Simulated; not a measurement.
Isolated molecules relaxed with PBE0-D4/def2-TZVP; ΔE leaves out vibrations. CCSD(T)/CBS is the MP2 limit (def2-TZVPP, def2-QZVPP) plus CCSD(T) − MP2 in def2-TZVPP, frozen cores. This one scheme is used for every species. Functionals use def2-TZVPP. Each species was taken in one conformer, which may not be the lowest.

Consider the redistribution: `[SiH3]C#C[SiH2]Cl` + `CN[SiH](O)O` → `O[SiH](O)N[SiH2]Cl` + `CC#C[SiH3]`.

Problem. Is it downhill or uphill in electronic energy at CCSD(T)/CBS, and by how much? (Best estimate.)

Solution. The program gave: Downhill: ΔE = -101.9 kJ/mol.

Problem. What do these levels give: ωB97X-V, B2PLYP, PBE, CCSD(T)/def2-TZVPP, MP2/def2-QZVPP, CCSD/CBS(def2)? (Estimate.)

Solution. The calculation gave: ωB97X-V -104.0, B2PLYP -100.9, PBE -99.6, CCSD(T)/def2-TZVPP -100.8, MP2/def2-QZVPP -105.3, CCSD/CBS(def2) -102.0 kJ/mol.

Largest T1 diagnostic among the species: 0.012.

The D4 term adds −5.3 kJ/mol with B3LYP and −2.8 kJ/mol with PBE0; it sums over pairs of atoms, weighted by their polarisabilities, and B3LYP, whose exchange is more repulsive, gets the larger term. From PBE to PBE0 (25 % exact exchange), in def2-TZVPP and without D4, ΔE moves by −3.7 kJ/mol.

B3LYP here is the variant with VWN-RPA as its local correlation; programs differ in this.

Wall times of runs on species here (10 to 12 atoms): PBE0-D4/def2-TZVPP single point (4 runs), 2.1 to 7 s each on 2 to 4 threads, plus one NVIDIA H100 GPU for one of the runs; PBE0-D4/def2-TZVP vibrational analysis (2 runs), 2.7 to 5.9 min each on 2 threads. They ran on AMD EPYC 7R13 or Arm Neoverse V1 (where recorded). Some hosts and some GPUs were shared, and the program was a development build.
